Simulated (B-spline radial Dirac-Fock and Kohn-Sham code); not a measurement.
The computed values come from a radial finite-basis atomic code: relaxed Dirac-Fock hole states (ΔSCF) with Breit and QED corrections and a finite nucleus. Free atoms and ions in their tabulated ground configurations, energies from the vacuum level.

Q: Order these levels by binding energy, lowest first.
A. Os²⁺ 1s
B. Au 1s
C. Hs⁷⁺ 1s
D. Cf⁺ 1s
E. Tl³⁺ 1s
F. Es⁶⁺ 1s

A: A (73896.7 eV), B (80726.6 eV), E (85563.3 eV), D (134946.7 eV), F (138490.4 eV), C (173130.9 eV).
